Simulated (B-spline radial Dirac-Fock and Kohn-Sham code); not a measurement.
**Ionisation of each subshell: Es⁵⁹⁺**

System: the Es⁵⁹⁺ ion, configuration [Kr] 4d4; nuclear rms radius 5.8505 fm (A = 252).

Model: multi-electron Dirac-Fock with separately optimised hole states, Breit and Lamb-shift corrections added in first order. Program: a radial finite-basis atomic code. Correlation and solid-state effects are left out. Energies are counted from the vacuum level.

All terms are in eV, carry their sign (relaxation lowers the binding energy) and add up to the binding energy; ⟨r⟩ is the mean radius of the orbital in the initial state.

```
subshell  −ε (Koopmans)  relaxation    Breit  self-energy  vacuum polarisation  binding energy  ⟨r⟩ (bohr)
       K       142837.3      -73.07  -625.43      -463.46               129.67        141805.1       0.012
      L1        30361.6      -29.61   -82.57       -80.04                21.89         30191.3       0.050
      L2        29446.1      -35.65  -134.94       -10.25                 3.39         29268.7       0.040
      L3        23885.5      -28.43   -68.34        -7.53                -0.61         23780.6       0.051
      M1        10309.2       -7.80   -18.40       -19.31                 5.32         10269.0       0.130
      M2         9900.4       -8.98   -29.67        -3.04                 0.92          9859.6       0.121
      M3         8545.4       -6.87   -14.61        -2.19                -0.19          8521.5       0.140
      M4         7926.9       -9.20   -13.10         1.07                -0.22          7905.5       0.121
      M5         7664.6       -8.39    -8.98         0.43                -0.20          7647.5       0.126
      N1         4783.3       -1.22    -6.02        -6.29                 1.74          4771.5       0.263
      N2         4589.1       -1.39    -9.44        -0.97                 0.31          4577.6       0.258
      N3         4141.6       -1.06    -4.57        -0.73                -0.07          4135.2       0.286
    N4,5         3818.6       -1.16    -3.09         0.20                -0.07          3814.5       0.281
```

For the deepest level, K (1s), the Breit terms make up -0.441 % of the binding energy, QED -0.235 % and orbital relaxation -0.052 %.

Spin-orbit splittings: 2p 5488.1 eV, 3p 1338.1 eV, 3d 258.0 eV, 4p 442.3 eV.

Going to the tabulated ground configuration of the next ion removes an electron from N4,5 (4d), computed at 3814.5 eV. NIST lists 3866 ± 7 eV as the ionisation energy of this species (theoretical), +51.54 eV from the computed value. Where a p, d or f shell is open in either ion the computed value averages over both j values and all terms, while the table refers to the lowest levels; that difference holds spin-orbit splitting (largest in heavy or highly charged ions), term energies where several electrons share open shells, and correlation, and it can reach 10 % or more.
